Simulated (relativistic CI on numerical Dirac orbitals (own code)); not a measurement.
Computed by Dirac-Coulomb-Breit CI, separate exchange-only KLI orbitals for each configuration, model QED (radiative potential, 1s self-energy scaled to tabulated hydrogen-like ionisation energies up to Z = 110 and extrapolated), unscaled Slater integrals (own radial code, finite nucleus).

The strongest absorption lines from the ground level of an ion, among the configurations computed and to levels below about 736 eV (vacuum wavelength in nm, gf): 2.2174 (2.2), 2.2187 (2.7), 2.4425 (6.3), 2.5380 (1.9), 4.3434 (7.9), 4.9003 (2.1), 4.9994 (3.9), 5.1084 (2.5).

Task: Which ion is it?
A. Mc48+
B. Mc46+
C. Bh38+
D. Mc44+

Result: B. Mc46+ has 69 electrons and the ground level 5s2 5p6 5d 2D_3/2; the strongest line goes to 5s2 5p6 5f 2F°_5/2. The pattern of lines fixes the number of electrons, and along that sequence the line energies rise steadily with the charge (about as its square where n changes within one kind of shell, about linearly where n is kept but much faster in heavy ions where fine structure, which grows about as Z⁴, sets the gap, and irregularly where shells cross), which fixes Z. Configurations outside the model, such as inner-shell arrays, can give stronger lines. At this charge energies of transitions that change n are usually good to better than 1 %, and those within a shell (Δn = 0) to a few per cent.

LS names give the leading component of a level, which can be under half, so a name can repeat, a term be missing and a line seem to break the LS rules.

The calculation behind this took 1.9 s of wall time on one thread of Intel Xeon Platinum 8488C (Sapphire Rapids). The host was shared with other jobs, which can slow a run.
